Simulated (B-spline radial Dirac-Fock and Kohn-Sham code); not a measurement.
# Cm³⁺: non-radiative channels of the K vacancy

System: Cm³⁺, configuration [Rn] 5f7, inside a Watson sphere of charge -3 and radius 2.7 Å (a model of the Madelung potential; inside it an electron's potential energy is raised by 16.0 eV).

Calculated with a radial finite-basis atomic code, using independent-particle radiative and Coulomb Auger rates from relativistic LDA hole-state orbitals, with Dirac-Fock energies. Kinetic energies are configuration averages from the vacuum level; the two-hole energies are estimated from single-hole states. The rates lack the Breit term, which in heavy atoms raises K-L1L1 and K-L1L2.

| transition | kinetic energy (eV) | width (meV) | share (%) |
| --- | --- | --- | --- |
| K-L1L1 | 78808.8 | 233 | 10.5 |
| K-L1L2 | 79691.3 | 382 | 17.2 |
| K-L2L2 | 80461.1 | 22.4 | 1.0 |
| K-L1L3 | 84420.0 | 182 | 8.2 |
| K-L2L3 | 85230.9 | 393 | 17.7 |
| K-L3L3 | 89950.4 | 118 | 5.3 |
| K-L1M1 | 97205.2 | 96.2 | 4.3 |
| K-L1M2 | 97583.3 | 90.2 | 4.1 |
| K-L2M1 | 98071.2 | 63.4 | 2.9 |
| K-L1M3 | 98705.1 | 46.0 | 2.1 |
| K-L2M3 | 99576.6 | 83.7 | 3.8 |
| K-L1N1 | 101930.3 | 25.9 | 1.2 |
| K-L1N2 | 102109.0 | 24.3 | 1.1 |
| K-L3M1 | 102760.9 | 28.9 | 1.3 |
| K-L3M2 | 103144.9 | 70.5 | 3.2 |
| K-L3M3 | 104270.4 | 50.4 | 2.3 |

The listed channels hold 86 % of the non-radiative rate. Summed by principal shells, of 2.22 eV in all: KLL 60.0 %, KLM 26.1 %, KLN 6.9 %, KMM 2.7 %, KLO 1.8 %, KMN 1.4 %.
